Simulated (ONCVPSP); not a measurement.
Scattering properties, ONCV potential for promethium

| Quantity | Value |
| --- | --- |
| Element | Pm |
| Generator | ONCVPSP 4.0.1 |
| Type | optimised norm-conserving Vanderbilt (ONCV) |
| Functional | LDA (Perdew-Wang 92) |
| Relativity | scalar-relativistic |
| Frozen core | [Xe] |
| Valence charge | 7 |
| Reference configuration | 4f5 6s1.5 6p0.5 |
| Partial waves | 6s: rc 2.70 bohr, ncon 3, nbas 7, qcut 2.1 1/bohr, 1 projector; 6p: rc 4.00 bohr, ncon 4, nbas 8, qcut 2.2 1/bohr, 2 projectors, debl 2.8 Ha; d scattering state at 0.15 Ha: rc 3.85 bohr, ncon 3, nbas 7, qcut 2.8 1/bohr, 2 projectors, debl 0.7 Ha; 4f: rc 1.60 bohr, ncon 4, nbas 8, qcut 9.5 1/bohr, 2 projectors, debl 2.6 Ha |
| Local potential | polynomial inside 1.15 bohr (lpopt 1, dvloc0 -1 Ha) |
| Core correction | none |

In the d channel the program set the typed energies aside and used -0.090, 0.610 Ha.

The phase is arctan(r·R′/R) of the radial function R(r), unwrapped; energies in Ha, scanned from -2 to 5 Ha. A pole is an energy at which the radial function vanishes at the test radius. The pseudo phase is shifted by a multiple of π to meet the all-electron one at the reference energy, and phase errors are pseudo minus all-electron; the curves can meet again beyond the range given. Levels narrower than the energy grid can be missing from the lists of poles.

| channel | radius (bohr) | reference energy (Ha) | poles, all-electron | poles, pseudo | unbroken range about the reference energy with phases within 0.05 rad | phase error 1 Ha above the reference energy (rad) |
| --- | --- | --- | --- | --- | --- | --- |
| s | 2.73 | -0.15 | -1.50, 1.87 | -0.67, 1.52 | -0.5 to 1.5 | -0.024 |
| p | 4.06 | -0.06 | -0.85, 0.61, 2.58 | -1.32, 0.50, 2.55, 3.13 | -0.7 to 0.5 | -0.252 |
| d | 3.92 | -0.09 | 0.05, 1.43, 3.69 | 0.05, 1.51, 4.33 | below 1.8 | +0.004 |
| f | 1.63 | -0.11 | 0.27 | 0.27 | the whole range | +0.001 |

Note: ghosts flagged at negative energy: s at -210.0 eV, s at -18.8 eV, p at -36.4 eV; GHOST(+) flagged for p at 83.2 eV. A true bound ghost makes a file unfit for plane-wave use.

Phases in the s channel:

```
E (Ha)  all-electron  pseudo
 -1.98         1.207   1.317
 -1.80         1.027   1.299
 -1.62        -0.956   1.277
 -1.44        -1.650   1.248
 -1.26        -1.768   1.210
 -1.08        -1.838   1.154
 -0.90        -1.904   1.047
 -0.72        -1.983  -0.184
 -0.54        -2.094  -2.022
 -0.36        -2.274  -2.261
 -0.18        -2.600  -2.600
  0.00        -3.163  -3.160
  0.18        -3.764  -3.762
  0.36        -4.129  -4.135
  0.54        -4.326  -4.340
  0.72        -4.443  -4.463
  0.90        -4.519  -4.545
  1.08        -4.574  -4.605
  1.26        -4.616  -4.653
  1.44        -4.649  -4.695
  1.62        -4.678  -4.733
  1.80        -4.703  -4.772
  1.98        -4.727  -4.814
  2.16        -4.749  -4.866
  2.34        -4.773  -4.937
  2.52        -4.797  -5.050
  2.70        -4.825  -5.271
  2.88        -4.859  -5.827
  3.06        -4.902  -6.791
  3.24        -4.961  -7.293
  3.42        -5.054  -7.494
  3.60        -5.222  -7.596
  3.78        -5.594  -7.658
  3.96        -6.404  -7.700
  4.14        -7.102  -7.732
  4.32        -7.399  -7.756
  4.50        -7.539  -7.776
  4.68        -7.619  -7.793
  4.86        -7.670  -7.809
```

Run time: the ONCVPSP run behind this took 5.3 s of wall time on one thread (processor not recorded).
